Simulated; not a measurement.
One change: `NC1[SiH2][SiH2]1` becomes `COC1[SiH2][SiH2]1`.

PBE0-D4/def2-TZVP geometries, multiplicity 1. Each molecule was computed in one conformer, which needn't be the lowest.

| property | `NC1[SiH2][SiH2]1` |
| --- | --- |
| LUMO energy (PBE0/def2-TZVPP) / eV | -0.17 |
| ideal-gas entropy at 298 K and 1 bar (rigid rotor, harmonic PBE0-D4/def2-TZVP) / J/(mol·K) | 329 |
| HOMO–LUMO gap (B3LYP/def2-TZVPP) / eV | 5.68 |
| size of the dipole moment (PBE/def2-TZVPP) / D | 1.48 |
| size of the dipole moment (ωB97M-V/def2-TZVPP) / D | 1.34 |
| LUMO energy (ωB97M-V/def2-TZVPP) / eV | 1.47 |

Problem. Give the same properties after the change, and the shifts. (An estimate is asked.)

Solution. The program gave:
| property | `COC1[SiH2][SiH2]1` | shift |
| --- | --- | --- |
| LUMO energy (PBE0/def2-TZVPP) / eV | -0.29 | -0.12 |
| ideal-gas entropy at 298 K and 1 bar (rigid rotor, harmonic PBE0-D4/def2-TZVP) / J/(mol·K) | 355 | 26 |
| HOMO–LUMO gap (B3LYP/def2-TZVPP) / eV | 5.87 | 0.19 |
| size of the dipole moment (PBE/def2-TZVPP) / D | 1.01 | -0.47 |
| size of the dipole moment (ωB97M-V/def2-TZVPP) / D | 1.08 | -0.26 |
| LUMO energy (ωB97M-V/def2-TZVPP) / eV | 1.37 | -0.10 |

With PBE0 the HOMO falls by 0.31 eV and the LUMO falls by 0.12 eV, so the gap widens by about 0.19 eV. PBE moves the HOMO by -0.31 eV and ωB97M-V by -0.31 eV. The zero-point energy changes by 39.7 kJ/mol with +6 modes. Dipoles are sizes alone; their direction can turn.

B3LYP here is the variant with VWN-RPA as its local correlation; programs differ in this.

Positive LUMOs are unbound, so they and the gaps depend on the basis.

Wall-clock times of runs on species here (11 to 13 atoms): PBE0-D4/def2-TZVPP single point (2 runs), 3.6 to 4.9 s each; B97M-V/def2-TZVPP single point (2 runs), 7.5 to 13 s each; wB97M-V/def2-TZVPP single point (2 runs), 11 to 20 s each; PBE0-D4/def2-TZVP relaxation (2 runs), 33 to 61 s each; PBE0-D4/def2-TZVP vibrational analysis (2 runs), 3 to 4.7 min each. They ran on 2 to 4 threads of Arm Neoverse V1 or Intel Xeon 6975P-C. The hosts were shared with other jobs. The program was a development build.
